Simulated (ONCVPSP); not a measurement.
# Gd: excitation energies, all-electron against ONCV

Gd, optimised norm-conserving Vanderbilt (ONCV), made with ONCVPSP 4.0.1 (PBE, scalar-relativistic). Core [Kr] 4d10, reference 4f7 5s2 5p6 5d1 6s2. Waves: 5s+6s: rc 2.05 bohr, ncon 3, nbas 6, qcut 7 1/bohr, 2 projectors; 5p: rc 2.25 bohr, ncon 4, nbas 7, qcut 6 1/bohr, 2 projectors, debl 1.7 Ha; 5d: rc 2.50 bohr, ncon 5, nbas 9, qcut 4.1 1/bohr, 1 projector; 4f: rc 0.80 bohr, ncon 5, nbas 9, qcut 18.9 1/bohr, 1 projector. Local part: polynomial inside 0.55 bohr (lpopt 5, dvloc0 0 Ha). Core correction: none.

Energies are relative to the spin-unpolarised reference configuration 4f7 5s2 5p6 5d1 6s2; without spin polarisation the order of configurations can differ from experiment. Not all tests gave a result: 1 of 4 tests not solved or not reliable.

```
  valence configuration  charge  ΔE all-electron (eV)  error AE − PS (meV)
    4f7 5s2 5p6 5d1 6s1      +1                 6.645                 -1.6
    4f7 5s2 5p6 5d1 6s0      +2                18.745                 -4.4
4f7 5s2 5p6 5d1 6s0 6p1      +1                10.221                 -1.7
```

Levels in the configuration 4f7 5s2 5p6 5d1 6s0 6p1:

| level | all-electron (eV) | pseudo (eV) |
| --- | --- | --- |
| 4f | -16.278 | -16.285 |
| 5s | -57.341 | -57.340 |
| 5p | -34.830 | -34.827 |
| 5d | -9.378 | -9.376 |
| 6p | -6.370 | -6.370 |

Note: ghosts flagged at negative energy: s at -1213.0 eV, s at -8.5 eV, p at -526.4 eV, d at -181.8 eV; no localised positive-energy state flagged. A true bound ghost makes a file unfit for plane-wave use.

The ONCVPSP run behind this needed 4.8 s of wall time on one thread (processor not recorded).
